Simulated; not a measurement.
Reaction (cleavage of the Si–Ge bond): `F[CH](F)[GeH2][SiH3]` + `O[CH2][ZnH]` → `[SiH3]O[CH2][ZnH]` + `F[CH](F)[GeH3]`

Calculated with an electronic-structure code (gas phase, PBE0-D4/def2-TZVP geometries, no zero-point term in ΔE). CBS: MP2 limit from def2 TZ/QZ plus the TZ coupled-cluster correction, frozen cores. DFT in def2-TZVPP. B3LYP here is the variant with VWN-RPA as its local correlation; programs differ in this. For Ge outer-core shells are correlated without core-valence functions, which leaves a few kJ/mol of doubt a bond. Scalar relativity is left out up to krypton. One conformer a species, not always the lowest.

| level | ΔE (eV) |
| --- | --- |
| ωB97M-V | -0.80 |
| B3LYP | -0.77 |
| MP2/def2-QZVPP | -0.86 |
| HF/CBS(def2) | -1.06 |

Task: What does CCSD(T)/CBS give? (Best estimate.)

Result: the program gave: -0.78 eV. The listed levels differ from it by -0.02, 0.01, -0.08, -0.28 eV.

Largest T1 diagnostic among the species: 0.014.

In def2-TZVPP, CCSD(T) changes the Hartree–Fock value by +0.24 eV (the triples alone add +0.03 eV) and MP2 by +0.18 eV. From PBE to PBE0 (25 % exact exchange), in def2-TZVPP and without D4, ΔE moves by −0.08 eV.

Wall-clock times of runs on species here (7 to 11 atoms): PBE0-D4/def2-TZVPP single point (4 runs), 2.8 to 6 s each; PBE0-D4/def2-TZVP vibrational analysis (3 runs), 85 s to 2.2 min each. They ran on 2 to 4 threads of various AMD EPYC and Arm Neoverse processors (where recorded). Some hosts were shared with other jobs. The program was a development build.
